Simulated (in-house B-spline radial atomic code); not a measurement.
Orbital energies and mean radii along the 50-electron series, configuration 1s2 2s2 2p6 3s2 3p6 3d10 4s2 4p6 4d10 4f5/2(4). The effective charge is n√(-2ε), a non-relativistic measure. Computed with a radial B-spline atomic code at the basis-set limit: Dirac-Hartree-Fock, jj configuration that fills j = l - 1/2 first, finite nuclei.

For ions that NIST doesn't list, the configuration is carried over from the isoelectronic series.

```json
{"ion": "Cf48+", "Z": "98", "energy of 3d3/2 (Eh)": "-246.48", "mean radius of 3d3/2 (bohr)": "0.12344", "energy of 4d3/2 (Eh)": "-108.76", "mean radius of 4d3/2 (bohr)": "0.29212", "energy of 4p1/2 (Eh)": "-133.65", "mean radius of 4p1/2 (bohr)": "0.27253", "effective charge of 3d3/2": "66.608"}
{"ion": "Es49+", "Z": "99", "energy of 3d3/2 (Eh)": "-254.21", "mean radius of 3d3/2 (bohr)": "0.12179", "energy of 4d3/2 (Eh)": "-112.68", "mean radius of 4d3/2 (bohr)": "0.28765", "energy of 4p1/2 (Eh)": "-138.62", "mean radius of 4p1/2 (bohr)": "0.26787", "effective charge of 3d3/2": "67.645"}
{"ion": "Fm50+", "Z": "100", "energy of 3d3/2 (Eh)": "-262.08", "mean radius of 3d3/2 (bohr)": "0.12018", "energy of 4d3/2 (Eh)": "-116.67", "mean radius of 4d3/2 (bohr)": "0.28331", "energy of 4p1/2 (Eh)": "-143.7", "mean radius of 4p1/2 (bohr)": "0.26332", "effective charge of 3d3/2": "68.683"}
{"ion": "Md51+", "Z": "101", "energy of 3d3/2 (Eh)": "-270.06", "mean radius of 3d3/2 (bohr)": "0.11861", "energy of 4d3/2 (Eh)": "-120.73", "mean radius of 4d3/2 (bohr)": "0.27908", "energy of 4p1/2 (Eh)": "-148.9", "mean radius of 4p1/2 (bohr)": "0.25887", "effective charge of 3d3/2": "69.722"}
{"ion": "No52+", "Z": "102", "energy of 3d3/2 (Eh)": "-278.18", "mean radius of 3d3/2 (bohr)": "0.11707", "energy of 4d3/2 (Eh)": "-124.86", "mean radius of 4d3/2 (bohr)": "0.27497", "energy of 4p1/2 (Eh)": "-154.23", "mean radius of 4p1/2 (bohr)": "0.25451", "effective charge of 3d3/2": "70.762"}
{"ion": "Lr53+", "Z": "103", "energy of 3d3/2 (Eh)": "-286.42", "mean radius of 3d3/2 (bohr)": "0.11557", "energy of 4d3/2 (Eh)": "-129.06", "mean radius of 4d3/2 (bohr)": "0.27098", "energy of 4p1/2 (Eh)": "-159.68", "mean radius of 4p1/2 (bohr)": "0.25025", "effective charge of 3d3/2": "71.802"}
{"ion": "Rf54+", "Z": "104", "energy of 3d3/2 (Eh)": "-294.79", "mean radius of 3d3/2 (bohr)": "0.1141", "energy of 4d3/2 (Eh)": "-133.33", "mean radius of 4d3/2 (bohr)": "0.26708", "energy of 4p1/2 (Eh)": "-165.26", "mean radius of 4p1/2 (bohr)": "0.24607", "effective charge of 3d3/2": "72.844"}
{"ion": "Db55+", "Z": "105", "energy of 3d3/2 (Eh)": "-303.29", "mean radius of 3d3/2 (bohr)": "0.11266", "energy of 4d3/2 (Eh)": "-137.67", "mean radius of 4d3/2 (bohr)": "0.26329", "energy of 4p1/2 (Eh)": "-170.97", "mean radius of 4p1/2 (bohr)": "0.24197", "effective charge of 3d3/2": "73.886"}
{"ion": "Sg56+", "Z": "106", "energy of 3d3/2 (Eh)": "-311.91", "mean radius of 3d3/2 (bohr)": "0.11125", "energy of 4d3/2 (Eh)": "-142.09", "mean radius of 4d3/2 (bohr)": "0.2596", "energy of 4p1/2 (Eh)": "-176.81", "mean radius of 4p1/2 (bohr)": "0.23796", "effective charge of 3d3/2": "74.93"}
{"ion": "Bh57+", "Z": "107", "energy of 3d3/2 (Eh)": "-320.67", "mean radius of 3d3/2 (bohr)": "0.10987", "energy of 4d3/2 (Eh)": "-146.57", "mean radius of 4d3/2 (bohr)": "0.256", "energy of 4p1/2 (Eh)": "-182.8", "mean radius of 4p1/2 (bohr)": "0.23402", "effective charge of 3d3/2": "75.974"}
{"ion": "Hs58+", "Z": "108", "energy of 3d3/2 (Eh)": "-329.55", "mean radius of 3d3/2 (bohr)": "0.10852", "energy of 4d3/2 (Eh)": "-151.13", "mean radius of 4d3/2 (bohr)": "0.25249", "energy of 4p1/2 (Eh)": "-188.92", "mean radius of 4p1/2 (bohr)": "0.23015", "effective charge of 3d3/2": "77.019"}
{"ion": "Mt59+", "Z": "109", "energy of 3d3/2 (Eh)": "-338.56", "mean radius of 3d3/2 (bohr)": "0.1072", "energy of 4d3/2 (Eh)": "-155.76", "mean radius of 4d3/2 (bohr)": "0.24907", "energy of 4p1/2 (Eh)": "-195.2", "mean radius of 4p1/2 (bohr)": "0.22636", "effective charge of 3d3/2": "78.065"}
```

**Question.** How does the screening of 3d3/2 change?

**Answer.** Z less the effective charge goes from 31.39 at Z = 98 to 30.93 at Z = 109.

Timing: 12 timed runs behind this needed 0.42 to 0.7 s of wall time each (median 0.57 s), on one thread (processor not recorded).
